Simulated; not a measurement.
Values are calculated unless marked as measured or tabulated.
All-electron atom: Po35+ in [Kr] 4d10 4f3 (the NIST ground configuration). Code: a radial shooting solver on a logarithmic mesh with Libxc functionals. Model: non-relativistic Kohn-Sham, LB94 model potential, spin-polarised, spherical densities, point nucleus; open shells are filled with parallel spins first (spin-orbit coupling, left out, can overturn this in heavy ions); relativity is left out, which matters for an element this heavy.

Unscreened Slater integrals over Kohn-Sham orbitals (hartree). They are taken over the spin-up orbitals. Empty in this configuration: 5s.

| integral | value |
|---|---|
| F0(4f,4f) | 2.5773 |
| F2(4f,4f) | 1.3711 |
| F4(4f,4f) | 0.89618 |
| F6(4f,4f) | 0.65613 |
| F0(4f,4d) | 2.4471 |
| F2(4f,4d) | 1.2196 |
| F4(4f,4d) | 0.79084 |
| G1(4f,4d) | 1.2529 |
| G3(4f,4d) | 0.86252 |
| G5(4f,4d) | 0.63309 |
| F0(4f,4p) | 2.4118 |
| F2(4f,4p) | 1.2057 |
| G2(4f,4p) | 0.92805 |
| G4(4f,4p) | 0.68571 |
| F0(4f,4s) | 2.4039 |
| G3(4f,4s) | 0.77320 |
| F0(4f,5s) | 1.5926 |
| G3(4f,5s) | 0.14716 |
| F0(4d,4d) | 2.3741 |
| F2(4d,4d) | 1.2157 |
| F4(4d,4d) | 0.82631 |
| F0(4d,4p) | 2.3418 |
| F2(4d,4p) | 1.2055 |
| G1(4d,4p) | 1.4780 |
| G3(4d,4p) | 0.95149 |
| F0(4d,4s) | 2.3334 |
| G2(4d,4s) | 1.1323 |
| F0(4d,5s) | 1.5711 |
| G2(4d,5s) | 0.16265 |
| F0(4p,4p) | 2.3177 |
| F2(4p,4p) | 1.2169 |
| F0(4p,4s) | 2.3099 |
| G1(4p,4s) | 1.5645 |
| F0(4p,5s) | 1.5633 |
| G1(4p,5s) | 0.15770 |
| F0(4s,4s) | 2.3034 |
| F0(4s,5s) | 1.5609 |
| G0(4s,5s) | 0.11543 |
| F0(5s,5s) | 1.3057 |

Derived for the open shells (J is the average intra-shell exchange parameter used in DFT+U). 4f: F4/F2 = 0.654, F6/F2 = 0.479, J = (286 F2 + 195 F4 + 250 F6)/6435 = 0.1136 hartree.

Time and hardware: the calculation behind this took 0.13 s of wall time on one thread (processor not recorded).
